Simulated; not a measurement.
Values are calculated unless marked as measured or tabulated.
These are the eigenvalues of the occupied orbitals of an atom or ion with whole-number occupations (hartree). Code: a radial shooting solver on a logarithmic mesh with Libxc functionals. Model: scalar-relativistic Kohn-Sham, PBE, spin-unpolarised, spherical densities, finite nucleus; Fermi nuclear charge, rms radius of each element as measured or else 0.836 A^(1/3) + 0.57 fm.

orbital  eigenvalue
1s        -5373.104
2s        -1042.557
2p        -834.0994
3s        -270.7712
3p        -214.1037
3d        -171.8461
4s        -72.50309
4p        -54.06567
4d        -37.96085
4f        -21.77871
5s        -16.66989
5p        -10.74038
5d         -5.20250
6s         -2.26740
6p         -0.92945
5f         -0.19947
7s         -0.14975

Which element is it, and in what charge state? The configuration may be excited.

Answer. Z = 101, mendelevium, charge 0: Md in [Rn] 5f13 7s2. The list shows which subshells hold electrons but not how many an open one holds; the 1s level, -5373.1 hartree, gives Z - s = 103.7 by -(Z - s)^2/2, which with screening and relativity narrows Z to a few neighbours, and the depths of the outer levels then fix element, charge and occupations together.

Run time: the calculation behind this took 0.15 s on one thread (processor not recorded).
